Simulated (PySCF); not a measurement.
Isomers of C7H12O2Si.

All values: PBE0/pcSseg-1 (PySCF) at GFN2-xTB geometries, gas phase, one conformer each.

(1) Rank by dipole moment, lowest first.
A. `[O:1]=[CH:2][C@@H:3]1[SiH2:4][CH2:5][C@@H:6]1[O:7][CH:8]1[CH2:9][CH2:10]1` with O1–C2–C3–Si4 -97°, C5–C6–O7–C8 79°, C6–O7–C8–C9 150°, C2–C3–Si4–C5 -108°, C3–Si4–C5–C6 -10°, Si4–C5–C6–O7 132°, O7–C8–C9–C10 -110°
B. `[CH2:1]=[CH:2][CH2:3][CH2:4][C@@H:5]1[O:6][CH2:7][C:8](=[O:9])[SiH2:10]1` with C1–C2–C3–C4 -122°, C2–C3–C4–C5 62°, C3–C4–C5–O6 178°, C4–C5–O6–C7 -172°, C5–O6–C7–C8 45°, O6–C7–C8–O9 165°, C7–C8–Si10–C5 -7°
C. `[CH3:1][CH2:2][CH2:3][C@@H:4]([SiH3:5])[C:6](=[C:7]=[O:8])[CH:9]=[O:10]` with C1–C2–C3–C4 180°, C2–C3–C4–Si5 173°, C3–C4–C6–C7 -27°, C4–C6–C9–O10 0°
D. `[CH3:1][C:2]#[C:3][SiH2:4][C:5](=[O:6])[O:7][CH:8]([CH3:9])[CH3:10]` with C3–Si4–C5–O6 -107°, Si4–C5–O7–C8 -177°, C5–O7–C8–C9 -155°
E. `[CH:1]#[C:2][C@@H:3]([CH2:4][SiH2:5][OH:6])[CH2:7][C:8]([CH3:9])=[O:10]` with C2–C3–C4–Si5 -175°, C3–C4–Si5–O6 -70°, C4–Si5–O6–H -13°, C2–C3–C7–C8 -73°, C3–C7–C8–C9 85°
F. `[CH3:1][Si:2]([CH3:3])([CH3:4])[O:5][c:6]1[cH:7][cH:8][cH:9][o:10]1` with Si2–O5–C6–C7 180°

(2) Rank by the lowest Hirshfeld charge on any atom, lowest value first.
A. `[CH:1]#[C:2][C@@H:3]([CH2:4][SiH2:5][OH:6])[CH2:7][C:8]([CH3:9])=[O:10]` with C2–C3–C4–Si5 -175°, C3–C4–Si5–O6 -70°, C4–Si5–O6–H -13°, C2–C3–C7–C8 -73°, C3–C7–C8–C9 85°
B. `[O:1]=[CH:2][C@@H:3]1[SiH2:4][CH2:5][C@@H:6]1[O:7][CH:8]1[CH2:9][CH2:10]1` with O1–C2–C3–Si4 -97°, C5–C6–O7–C8 79°, C6–O7–C8–C9 150°, C2–C3–Si4–C5 -108°, C3–Si4–C5–C6 -10°, Si4–C5–C6–O7 132°, O7–C8–C9–C10 -110°
C. `[CH3:1][CH2:2][C:3]1=[C:4]([O:5][CH3:6])[SiH2:7][CH:8]=[CH:9][O:10]1` with C1–C2–C3–C4 -84°, C3–C4–O5–C6 -161°
D. `[CH3:1][Si:2]([CH3:3])([CH3:4])[O:5][c:6]1[cH:7][cH:8][o:9][cH:10]1` with Si2–O5–C6–C7 0°

(3) Rank by the lowest IAO charge on any atom, highest value first.
A. `[CH3:1][CH2:2][CH2:3][C@@H:4]([SiH3:5])[C:6](=[C:7]=[O:8])[CH:9]=[O:10]` with C1–C2–C3–C4 180°, C2–C3–C4–Si5 173°, C3–C4–C6–C7 -27°, C4–C6–C9–O10 0°
B. `[CH3:1][CH2:2][C:3]1=[C:4]([O:5][CH3:6])[SiH2:7][CH:8]=[CH:9][O:10]1` with C1–C2–C3–C4 -84°, C3–C4–O5–C6 -161°
C. `[CH2:1]=[CH:2][CH2:3][CH2:4][C@@H:5]1[O:6][CH2:7][C:8](=[O:9])[SiH2:10]1` with C1–C2–C3–C4 -122°, C2–C3–C4–C5 62°, C3–C4–C5–O6 178°, C4–C5–O6–C7 -172°, C5–O6–C7–C8 45°, O6–C7–C8–O9 165°, C7–C8–Si10–C5 -7°
D. `[O:1]=[CH:2][C@@H:3]1[SiH2:4][CH2:5][C@@H:6]1[O:7][CH:8]1[CH2:9][CH2:10]1` with O1–C2–C3–Si4 -97°, C5–C6–O7–C8 79°, C6–O7–C8–C9 150°, C2–C3–Si4–C5 -108°, C3–Si4–C5–C6 -10°, Si4–C5–C6–O7 132°, O7–C8–C9–C10 -110°
E. `[CH:1]#[C:2][CH2:3][C@:4]([CH3:5])([SiH3:6])[CH2:7][C:8](=[O:9])[OH:10]` with C2–C3–C4–C5 -60°, C3–C4–C7–C8 71°, C4–C7–C8–O9 28°, C7–C8–O10–H -179°
F. `[CH:1]#[C:2][C@@H:3]([CH2:4][SiH2:5][OH:6])[CH2:7][C:8]([CH3:9])=[O:10]` with C2–C3–C4–Si5 -175°, C3–C4–Si5–O6 -70°, C4–Si5–O6–H -13°, C2–C3–C7–C8 -73°, C3–C7–C8–C9 85°

Answers

(1) F (1.02 D), C (2.05 D), B (2.62 D), D (2.83 D), E (4.13 D), A (4.55 D).

(2) A (-0.325 e), B (-0.253 e), D (-0.220 e), C (-0.188 e).

(3) C (-0.393 e), A (-0.417 e), E (-0.464 e), B (-0.528 e), D (-0.571 e), F (-0.817 e).

All values together:

| SMILES | μ (D) | HOMO (eV) | LUMO (eV) | lowest IAO charge (e) | highest IAO charge (e) | lowest Hirshfeld charge (e) | highest Hirshfeld charge (e) |
| --- | --- | --- | --- | --- | --- | --- | --- |
| C[Si](C)(C)Oc1ccoc1 | 1.77 | -6.18 | 0.41 | -0.742 (C) | +1.275 (Si) | -0.220 (C) | +0.468 (Si) |
| CCC1=C(OC)[SiH2]C=CO1 | 0.79 | -5.95 | -0.07 | -0.528 (C) | +0.725 (Si) | -0.188 (C) | +0.299 (Si) |
| O=C[C@@H]1[SiH2]C[C@@H]1OC1CC1 | 4.55 | -6.89 | -0.56 | -0.571 (C) | +0.753 (Si) | -0.253 (O) | +0.371 (Si) |
| CC#C[SiH2]C(=O)OC(C)C | 2.83 | -7.29 | -0.46 | -0.453 (O) | +0.752 (Si) | -0.254 (O) | +0.351 (Si) |
| CCC[C@H]1CC(=O)[SiH2]C1=O | 1.30 | -6.55 | -1.95 | -0.420 (C) | +0.586 (Si) | -0.226 (O) | +0.322 (Si) |
| C=CCC[C@@H]1OCC(=O)[SiH2]1 | 2.62 | -6.48 | -1.35 | -0.393 (O) | +0.622 (Si) | -0.226 (O) | +0.315 (Si) |
| C[Si](C)(C)Oc1ccco1 | 1.02 | -5.88 | 0.73 | -0.741 (C) | +1.267 (Si) | -0.221 (C) | +0.465 (Si) |
| C=C(C)C[C@H]1OCC(=O)[SiH2]1 | 2.58 | -6.55 | -1.40 | -0.427 (C) | +0.632 (Si) | -0.225 (O) | +0.320 (Si) |
| CCC[C@@H]([SiH3])C(=C=O)C=O | 2.05 | -7.18 | -1.80 | -0.417 (C/O) | +0.602 (Si) | -0.223 (O) | +0.304 (Si) |
| C#C[C@@H](C[SiH2]O)CC(C)=O | 4.13 | -7.81 | -1.07 | -0.817 (O) | +1.015 (Si) | -0.325 (O) | +0.393 (Si) |
| CC(=O)[C@@H]1C[C@H](C=O)C[SiH2]1 | 2.57 | -7.20 | -0.83 | -0.534 (C) | +0.751 (Si) | -0.225 (O) | +0.323 (Si) |
| C#CC[C@](C)([SiH3])CC(=O)O | 2.07 | -7.86 | -0.12 | -0.464 (O) | +0.598 (Si) | -0.219 (O) | +0.275 (Si) |

Conformers: `[CH3:1][Si:2]([CH3:3])([CH3:4])[O:5][c:6]1[cH:7][cH:8][o:9][cH:10]1` with Si2–O5–C6–C7 0°; `[CH3:1][CH2:2][C:3]1=[C:4]([O:5][CH3:6])[SiH2:7][CH:8]=[CH:9][O:10]1` with C1–C2–C3–C4 -84°, C3–C4–O5–C6 -161°; `[O:1]=[CH:2][C@@H:3]1[SiH2:4][CH2:5][C@@H:6]1[O:7][CH:8]1[CH2:9][CH2:10]1` with O1–C2–C3–Si4 -97°, C5–C6–O7–C8 79°, C6–O7–C8–C9 150°, C2–C3–Si4–C5 -108°, C3–Si4–C5–C6 -10°, Si4–C5–C6–O7 132°, O7–C8–C9–C10 -110°; `[CH3:1][C:2]#[C:3][SiH2:4][C:5](=[O:6])[O:7][CH:8]([CH3:9])[CH3:10]` with C3–Si4–C5–O6 -107°, Si4–C5–O7–C8 -177°, C5–O7–C8–C9 -155°; `[CH3:1][CH2:2][CH2:3][C@H:4]1[CH2:5][C:6](=[O:7])[SiH2:8][C:9]1=[O:10]` with C1–C2–C3–C4 -63°, C2–C3–C4–C5 -179°, C3–C4–C5–C6 75°, C4–C5–C6–O7 -151°, C5–C6–Si8–C9 -7°, C6–Si8–C9–O10 162°; `[CH2:1]=[CH:2][CH2:3][CH2:4][C@@H:5]1[O:6][CH2:7][C:8](=[O:9])[SiH2:10]1` with C1–C2–C3–C4 -122°, C2–C3–C4–C5 62°, C3–C4–C5–O6 178°, C4–C5–O6–C7 -172°, C5–O6–C7–C8 45°, O6–C7–C8–O9 165°, C7–C8–Si10–C5 -7°; `[CH3:1][Si:2]([CH3:3])([CH3:4])[O:5][c:6]1[cH:7][cH:8][cH:9][o:10]1` with Si2–O5–C6–C7 180°; `[CH2:1]=[C:2]([CH3:3])[CH2:4][C@H:5]1[O:6][CH2:7][C:8](=[O:9])[SiH2:10]1` with C1–C2–C4–C5 -117°, C2–C4–C5–O6 48°, C4–C5–O6–C7 75°, C5–O6–C7–C8 42°, O6–C7–C8–O9 168°, C7–C8–Si10–C5 -10°; `[CH3:1][CH2:2][CH2:3][C@@H:4]([SiH3:5])[C:6](=[C:7]=[O:8])[CH:9]=[O:10]` with C1–C2–C3–C4 180°, C2–C3–C4–Si5 173°, C3–C4–C6–C7 -27°, C4–C6–C9–O10 0°; `[CH:1]#[C:2][C@@H:3]([CH2:4][SiH2:5][OH:6])[CH2:7][C:8]([CH3:9])=[O:10]` with C2–C3–C4–Si5 -175°, C3–C4–Si5–O6 -70°, C4–Si5–O6–H -13°, C2–C3–C7–C8 -73°, C3–C7–C8–C9 85°; `[CH3:1][C:2](=[O:3])[C@@H:4]1[CH2:5][C@H:6]([CH:7]=[O:8])[CH2:9][SiH2:10]1` with C1–C2–C4–C5 -170°, C5–C6–C7–O8 -90°, C2–C4–C5–C6 -92°, C4–C5–C6–C7 61°, C5–C6–C9–Si10 48°, C6–C9–Si10–C4 -26°; `[CH:1]#[C:2][CH2:3][C@:4]([CH3:5])([SiH3:6])[CH2:7][C:8](=[O:9])[OH:10]` with C2–C3–C4–C5 -60°, C3–C4–C7–C8 71°, C4–C7–C8–O9 28°, C7–C8–O10–H -179°.

Time and hardware: 12 timed runs behind this (PBE0/pcSseg-1 NMR shielding; inputs of 22 atoms) took 51 s to 4.2 min of wall time each (median 1.7 min), on one thread of various Arm Neoverse and Intel Xeon processors (where recorded). Some hosts were shared, so the times are rough.
